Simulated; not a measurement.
The gradient vanishes at this geometry of SiF(OH).

```xyz
4

Si     0.5755     0.0000    -0.6825
F      1.7615     0.0000     0.4315
O     -0.7352     0.0000     0.3464
H     -1.6018     0.0000    -0.0953
```
Charge 0, spin multiplicity 1.

### Question
A frequency calculation with PBE-D3(BJ)/def2-TZVP, restricted as run follows. What does it show?

### Answer
Minimum. Harmonic wavenumbers (cm⁻¹): 325, 465, 743, 819, 839, 3728. The finite-difference Hessian keeps the D3 coordination weights fixed. Another start of this set ends 5.34 kJ/mol lower at this level (bent, 102°; that end against this one: another conformation, F–Si–O–H torsions 0° against 180°; Cs).
